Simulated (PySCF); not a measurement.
Two-component Hartree-Fock for Sg⁹²⁺ (seaborgium, charge +92)

Start: [Ne] 3s2 3p2; 3p1/2 filled at m_j = -1/2, +1/2. Calculated with PySCF 2.14 in an uncontracted even-tempered set (17 s from 44 bohr⁻², ratio 2.4; 15 p from 57 bohr⁻², ratio 2.4; 4 d from 180 bohr⁻², ratio 2.6; 4 f from 280 bohr⁻², ratio 2.6): generalised Hartree-Fock with the X2C-1e Hamiltonian and a Gaussian nucleus; one run each with spin-orbit coupling (SO) switched off, then screened by Boettger's factors.

```json
{"spinor shell": "1s1/2", "electrons": "2", "ε, spin-free (eV)": "-175853.0", "ε, screened SO (eV)": "-175598.9", "weight of nominal j (screened SO)": "1.000", "rms radius, screened SO (bohr)": "0.0120"}
{"spinor shell": "2s1/2", "electrons": "2", "ε, spin-free (eV)": "-42516.6", "ε, screened SO (eV)": "-42421.2", "weight of nominal j (screened SO)": "1.000", "rms radius, screened SO (bohr)": "0.0486"}
{"spinor shell": "2p1/2", "electrons": "2", "ε, spin-free (eV)": "-35340.1", "ε, screened SO (eV)": "-41518.4", "weight of nominal j (screened SO)": "1.000", "rms radius, screened SO (bohr)": "0.0400"}
{"spinor shell": "3s1/2", "electrons": "2", "ε, spin-free (eV)": "-16958.6", "ε, screened SO (eV)": "-16925.6", "weight of nominal j (screened SO)": "1.000", "rms radius, screened SO (bohr)": "0.119"}
{"spinor shell": "3p1/2", "electrons": "2", "ε, spin-free (eV)": "-14966.4", "ε, screened SO (eV)": "-16614.4", "weight of nominal j (screened SO)": "1.000", "rms radius, screened SO (bohr)": "0.112"}
```

Problem. Where does 2p3/2 lie, and what is the 2p spin-orbit splitting (screened SO)?

Solution. At -33377.8 eV, 8140.6 eV above 2p1/2.

```
   quantity     spin-free   screened SO
E (hartree)  -27777.64350  -28083.58297
        M_J             0             0
       ⟨J²⟩         2.000         0.000
       ⟨L²⟩         2.000         1.421
       ⟨S²⟩         2.000         1.421
```

Breit and QED terms are absent; they matter most for the inner s and p1/2 levels.

Densities and radii are taken from the X2C orbitals without a picture-change correction, which distorts them close to the nucleus.

Without spin-orbit coupling the j labels of p, d and f shells carry no meaning; the spin-free column gives the mean over the occupied spinors of each nl shell.

Of two timed runs behind this, the shorter took 3.9 s of wall time and the longer 7.2 s, on one thread of Intel Xeon Platinum 8375C. The hosts were shared with other jobs. Work shared with other runs, such as the integrals, isn't counted.
